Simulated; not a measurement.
CH$_{4}$ClGaS, SMILES `C[S][GaH][Cl]` at its PBE0-D4/def2-TZVP geometry, where that method's forces vanish. Total charge 0; spin multiplicity 1.

```xyz
8

C     0.3545   -0.6512    1.1843
S     1.3361    0.0809   -0.1595
Ga   -0.1574    0.8575   -1.5362
Cl   -2.2152    0.5098   -1.0131
H    -0.6594   -0.8772    0.8601
H     0.8532   -1.5711    1.4867
H     0.3220    0.0373    2.0272
H     0.1661    1.6139   -2.8495
```

(1) What forces (eV/Å) does PBE-D4/def2-TZVPP give on these atoms in the Gaussian-basis code of the program? (Best estimate.)

## Answers

(1) The calculation gave: 
```
C1  -0.020 -0.017  0.036
S2   0.311  0.028 -0.057
Ga3  0.073  0.086 -0.143
Cl4 -0.256 -0.045  0.067
H5  -0.214 -0.043 -0.065
H6   0.097 -0.188  0.066
H7  -0.011  0.134  0.176
H8   0.021  0.045 -0.080
```

Wall times of runs on this molecule (8 atoms): PBE-D4/def2-TZVPP single point, 2.5 s; PBE0-D4/def2-TZVP vibrational analysis, 2.1 min. They ran on 4 threads (processor not recorded). The program was a development build.
